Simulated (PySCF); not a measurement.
C6H15N, charge +1, doublet, geometry from GFN2-xTB (a state made from the parent by changing its charge; the spin is typed, not shown lowest); CCSD/STO-3G in PySCF.

A correct input:

PySCF was given this input:
```python
from pyscf import gto, scf, cc

mol = gto.M(
    atom='''
C    -1.801305    1.801640   -0.217557
C    -0.378079    1.455752   -0.611548
N     0.171880    0.253692   -0.081054
C    -0.469698   -0.497829    0.935820
C    -1.174054   -1.751691    0.372527
C     1.366712   -0.240452   -0.687045
C     2.365036   -0.893646    0.264572
H    -1.889867    2.054908    0.836719
H    -2.110040    2.675933   -0.784741
H    -2.490097    0.992545   -0.446162
H    -0.299586    1.415077   -1.708118
H     0.280914    2.289433   -0.312602
H     0.276041   -0.834501    1.661680
H    -1.207800    0.121779    1.442682
H    -0.455628   -2.433764   -0.072304
H    -1.911172   -1.474164   -0.375479
H    -1.679323   -2.260799    1.187329
H     1.089453   -0.992062   -1.445133
H     1.848637    0.580954   -1.224857
H     2.012532   -1.843038    0.656080
H     3.285318   -1.084881   -0.280189
H     2.595787   -0.225906    1.091859
''',
    basis='sto-3g',
    charge=1,
    spin=1,
    verbose=4,
)

mf = scf.UHF(mol)
mf.kernel()

mycc = cc.CCSD(mf)
mycc.kernel()
print('E(CCSD) = %.10f' % mycc.e_tot)
```

It converges to -287.21965 Eh.

Edit:
```diff
     basis='sto-3g',
-    charge=1,
     spin=1,
```

Task: What happens when this is run?

Result: The charge was left out. The program stops before any SCF cycle: `RuntimeError: Electron number 58 and spin 1 are not consistent`.

Edit:
```diff
 mf = scf.UHF(mol)
-mf.kernel()
+mf.kernel
+print('E =', mf.e_tot)
```

Task: What does the program do after this edit?

Result: mf.kernel was named but not called. The script prints E = 0, as no SCF has run by then; the correlated step runs the SCF itself and ends at -287.21965 Eh, so the printed SCF energy alone is wrong.

Edit:
```diff
 mf = scf.UHF(mol)
+mf.max_cycle = 2
 mf.kernel()
```

Task: What happens when this is run?

Result: The correlated step ran on an unconverged SCF. The run doesn't converge: `SCF not converged.`.
